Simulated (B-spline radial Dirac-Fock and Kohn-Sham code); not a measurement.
## Electron momentum distribution of Rn²³⁺: Compton profiles

System: Rn²³⁺ in the configuration 1s2 2s2 2p6 3s2 3p6 3d10 4s2 4p6 4d10 4f14 5s2 5p1.

Input file task.json (cfg lists n, l and occupation; rrms is the nuclear radius in fm):

```json
{"items": [{
  "Z": 86,
  "q": 23,
  "cfg": [[1, 0, 2], [2, 0, 2], [2, 1, 6], [3, 0, 2], [3, 1, 6], [3, 2, 10], [4, 0, 2], [4, 1, 6], [4, 2, 10], [4, 3, 14], [5, 0, 2], [5, 1, 1]],
  "A": 222,
  "rrms": 5.6915,
  "do": ["scatter"],
  "s": [0.0, 0.06, 0.08, 0.09, 0.11, 0.13, 0.16, 0.19, 0.23, 0.27, 0.33, 0.39, 0.47, 0.56, 0.68, 0.81, 0.98, 1.17, 1.41, 1.69, 2.03, 2.44, 2.93],
  "pz": [0, 0.1, 0.2, 0.3, 0.4, 0.5, 0.6, 0.8, 1.0, 1.2, 1.4, 1.6, 1.8, 2.0, 2.5, 3.0, 4.0, 5.0, 7.0, 10.0, 15.0, 20.0, 30.0, 40.0, 60.0, 100.0],
  "hv_scatter": [1000, 5000, 10000, 20000, 50000, 100000, 200000, 500000]
}]}
```

Run with: `python xray_run.py task.json out`

These are calculated numbers from a radial B-spline solver; the model is the impulse approximation on relativistic Hartree-Fock (Dirac-Fock) wave functions, averaged over the configuration. pz is in atomic units of momentum; subshell profiles are per electron, for a selection of subshells; open shells are spread over both j values by their weights.

```csv
pz,J total,J 2p3/2,J 4d3/2,J 5s1/2,J 5p3/2
0,3.609,0.0164,0.0649,0.239,0.166
0.3,3.593,0.0164,0.0649,0.232,0.166
0.4,3.581,0.0164,0.0649,0.227,0.166
0.5,3.565,0.0164,0.0649,0.220,0.165
0.6,3.547,0.0164,0.0649,0.212,0.165
0.8,3.501,0.0164,0.0649,0.194,0.163
1,3.447,0.0164,0.0649,0.173,0.160
1.2,3.386,0.0164,0.0649,0.150,0.156
1.4,3.320,0.0164,0.0649,0.128,0.149
1.6,3.253,0.0164,0.0648,0.106,0.139
1.8,3.185,0.0164,0.0648,0.0873,0.128
2,3.119,0.0164,0.0647,0.0709,0.116
2.5,2.967,0.0164,0.0643,0.0434,0.0814
3,2.833,0.0164,0.0634,0.0323,0.0511
4,2.578,0.0164,0.0594,0.0299,0.0203
5,2.283,0.0164,0.0517,0.0241,0.0163
7,1.642,0.0163,0.0307,0.00681,0.0109
10,0.9726,0.0159,0.00871,0.00380,0.00207
15,0.4813,0.0145,0.00245,0.00104,0.00137
20,0.2716,0.0122,0.00221,0.000361,0.000417
30,0.1074,0.00705,0.000736,0.000199,0.000110
40,0.05093,0.00345,0.000180,3.94e-05,8.49e-05
60,0.01657,0.000745,1.37e-05,1.11e-05,2.07e-05
100,0.003738,5.13e-05,< 1e-6,5.34e-06,1.29e-06
```

J(0) = 3.609. The 5s1/2 subshell gives the largest part, 13 %.

Mean momentum ⟨p⟩ by subshell (a.u.): 1s1/2 98.3, 2s1/2 35.0, 2p1/2 45.7, 2p3/2 38.2, 3s1/2 17.5, 3p1/2 20.9, 3p3/2 18.6, 3d3/2 22.4, 3d5/2 21.7, 4s1/2 9.31, 4p1/2 10.5, 4p3/2 9.55, 4d3/2 10.7, 4d5/2 10.4, 4f5/2 11.3, 4f7/2 11.2, 5s1/2 5.09, 5p1/2 5.53, 5p3/2 5.19.
